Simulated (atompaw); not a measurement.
**Pseudopotential generation for ruthenium (Ru): PAW (atompaw), LDA (PW92), scalar-relativistic.**

The input file (atompaw 4.2.0.5):

```
Ru 44
LDA-PW scalarrelativistic loggrid 1500 logderivrange -8 5 326
5 5 4 0 0 0
5 0 0.5
5 1 0.5
4 2 7
0 0 0
c
c
c
v
v
c
c
v
v
c
v
2
1.75 1.70 1.70 0.95
n
n
y
-0.15
n
custom rrkj vanderbiltortho gaussian
bessel
1.25
1.40
1.45
1.75
1.75
1.75
PWSCFOUT
UPFDX 0.0125d0 UPFXMIN -7.d0 UPFZMESH 44.d0
END
```

Command:

```bash
atompaw < Ru.input > Ru.log
```

Resulting log (summary file):

```
Completed calculations for Ru (AE)

 Exchange-correlation type: LDA, Perdew-Wang correlation

 Radial integration grid is logarithmic
 r0 =   1.9588811E-04 h =   8.6190767E-03   n =      1500 rmax =   8.0000000E+01

 Scalar relativistic calculation

 AEatom converged in  31 iterations
   nz     =  44.00
   delta  =       2.965281380644E-16

 All Electron Orbital energies:
  n  l      occupancy      energy
  1  0      2.0000000E+00 -1.6103091E+03
  2  0      2.0000000E+00 -2.3163797E+02
  3  0      2.0000000E+00 -4.0800960E+01
  4  0      2.0000000E+00 -5.6795074E+00
  5  0      5.0000000E-01 -3.7421701E-01
  2  1      6.0000000E+00 -2.0761221E+02
  3  1      6.0000000E+00 -3.2905849E+01
  4  1      6.0000000E+00 -3.4814834E+00
  5  1      5.0000000E-01 -1.1121604E-01
  3  2      1.0000000E+01 -2.0159977E+01
  4  2      7.0000000E+00 -4.5612362E-01

 Total energy
   Total                    :    -9052.42759950291475

 ---
 Completed calculations for Ru (SC)

 Exchange-correlation type: LDA, Perdew-Wang correlation

 Radial integration grid is logarithmic
 r0 =   1.9588811E-04 h =   8.6190767E-03   n =      1500 rmax =   8.0000000E+01

 Scalar relativistic calculation

 SCatom converged in   1 iterations
   nz     =  44.00
   delta  =       8.902614264510E-17

 Valence Electron Orbital energies:
  n  l      occupancy      energy
   4  0      2.0000000E+00 -5.6795074E+00
   5  0      5.0000000E-01 -3.7421701E-01
   4  1      6.0000000E+00 -3.4814834E+00
   5  1      5.0000000E-01 -1.1121604E-01
   4  2      7.0000000E+00 -4.5612362E-01

 Total energy
   Total                    :    -9052.42759950758955
   Valence                  :     -421.80638086730681

 PAW parameters:
       lmax =            2
         rc =    1.7571033207280604
        irc =         1057
   rc_shape =    1.7122468616551869
    rc_vloc =    1.7122468616551869
    rc_core =   0.95276982090037443
   Vloc: truncated form - Vps(r)=A.sin(qr)/r for r<rc
   Projector type: RRKJ pseudization + Vanderbilt ortho.
   Gaussian compensation charge shape with gausstol =   1.0000E-04

 Number of basis functions     6
 No.   n  nodes  l      Energy         Cp coeff         Occ
  1    4    3    0   -0.5679507E+01 -0.4217342E+00  0.2000000E+01
  2    5    4    0   -0.3742170E+00 -0.3664033E+02  0.5000000E+00
  3    4    2    1   -0.3481483E+01 -0.8503352E+00  0.6000000E+01
  4    5    3    1   -0.1112160E+00 -0.1047780E+02  0.5000000E+00
  5    4    1    2   -0.4561236E+00  0.4180078E+04  0.7000000E+01
  6  999    2    2   -0.1500000E+00  0.1375647E+04  0.0000000E+00

 Eigenvalues of overlap operator (in the basis of projectors):
    1        1.60024920E-01
    2        1.99606483E-01
    3        7.68603516E-01
    4        5.68078354E+01
    5        7.81653296E+01
    6        1.30406944E+04

 Orbital leakage outside PAW augmentation regions
   orb  is_core?  %out_of_sphere
   1 0    T           0.00
   2 0    T           0.00
   3 0    T           0.00
   4 0    F           3.39
   5 0    F          93.41
   2 1    T          -0.00
   3 1    T           0.00
   4 1    F           7.74
   5 1    F          98.02
   3 2    T           0.00
   4 2    F          37.68

 Summary of PAW energies
   Total valence energy     :   -421.80391924180105
   Smooth energy            :    228.98157889079832
   One center               :   -650.78549813259940
   Smooth kinetic           :     70.23094587849954
   Vloc energy              :     87.45387005395554
   Smooth exch-corr         :    -28.12458497881985
   One-center xc            :   -229.50570296031069
```

The run took about 2.6 s on one core of a shared server CPU.
